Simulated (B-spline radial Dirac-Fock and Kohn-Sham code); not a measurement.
**Form factor and incoherent scattering function of Eu³⁺**

System: the Eu³⁺ ion, configuration [Xe] 4f5 6s1 (not the ground configuration).

Input file task.json (cfg lists n, l and occupation; rrms is the nuclear radius in fm):

```json
{"items": [{
  "Z": 63,
  "q": 3,
  "cfg": [[1, 0, 2], [2, 0, 2], [2, 1, 6], [3, 0, 2], [3, 1, 6], [3, 2, 10], [4, 0, 2], [4, 1, 6], [4, 2, 10], [4, 3, 5], [5, 0, 2], [5, 1, 6], [6, 0, 1]],
  "A": 153,
  "rrms": 5.1115,
  "do": ["scatter"],
  "s": [0.0, 0.05, 0.1, 0.15, 0.2, 0.25, 0.3, 0.35, 0.4, 0.45, 0.5, 0.6, 0.7, 0.8, 0.9, 1.0, 1.1, 1.2, 1.4, 1.6, 1.8, 2.0, 2.5, 3.0, 3.5, 4.0, 5.0, 6.0],
  "pz": [0, 0.1, 0.2, 0.3, 0.4, 0.5, 0.6, 0.8, 1.0, 1.2, 1.4, 1.6, 1.8, 2.0, 2.5, 3.0, 4.0, 5.0, 7.0, 10.0, 15.0, 20.0, 30.0, 40.0, 60.0, 100.0],
  "hv_scatter": [5000, 8047.8, 10000, 20000, 30000, 50000, 200000, 1000000]
}]}
```

Launch: `python xray_run.py task.json out`

Model: Dirac-Fock orbitals of the configuration average with a finite nucleus. Program: an atomic code on a B-spline grid. f₀ is the Fourier transform of the spherical electron density, S the Waller-Hartree incoherent function, and s = sin θ/λ. The electron scattering factor follows from the Mott-Bethe formula f_e = 0.023934 Å⁻¹·(Z − f₀)/s².

| s (Å⁻¹) | f₀ | S | f_e (Å) |
| --- | --- | --- | --- |
| 0 | 60.000 | 0.000 | – |
| 0.05 | 59.219 | 0.926 | 36.195 |
| 0.1 | 57.131 | 3.021 | 14.046 |
| 0.15 | 54.275 | 5.388 | 9.282 |
| 0.2 | 51.109 | 7.757 | 7.115 |
| 0.25 | 47.902 | 10.050 | 5.782 |
| 0.3 | 44.796 | 12.234 | 4.841 |
| 0.35 | 41.882 | 14.308 | 4.126 |
| 0.4 | 39.209 | 16.251 | 3.559 |
| 0.45 | 36.790 | 18.026 | 3.098 |
| 0.5 | 34.604 | 19.627 | 2.719 |
| 0.6 | 30.806 | 22.421 | 2.140 |
| 0.7 | 27.593 | 24.896 | 1.729 |
| 0.8 | 24.852 | 27.190 | 1.427 |
| 0.9 | 22.544 | 29.338 | 1.195 |
| 1 | 20.639 | 31.351 | 1.014 |
| 1.1 | 19.087 | 33.230 | 0.869 |
| 1.2 | 17.819 | 34.968 | 0.751 |
| 1.4 | 15.849 | 37.982 | 0.576 |
| 1.6 | 14.251 | 40.401 | 0.456 |
| 1.8 | 12.778 | 42.349 | 0.371 |
| 2 | 11.368 | 43.967 | 0.309 |
| 2.5 | 8.366 | 47.142 | 0.209 |
| 3 | 6.438 | 49.534 | 0.150 |
| 3.5 | 5.377 | 51.392 | 0.113 |
| 4 | 4.749 | 52.864 | 0.087 |
| 5 | 3.814 | 55.002 | 0.057 |
| 6 | 2.967 | 56.397 | 0.040 |

f₀ starts at the number of electrons, 60, and has fallen to half at s ≈ 0.63 Å⁻¹. The sum of ⟨r²⟩ over the electrons is 43.70 bohr². For an ion f_e diverges as s goes to zero, because of the net charge.

Values without a named source are computed, but for edge energies of neutral atoms, which are taken from tables.
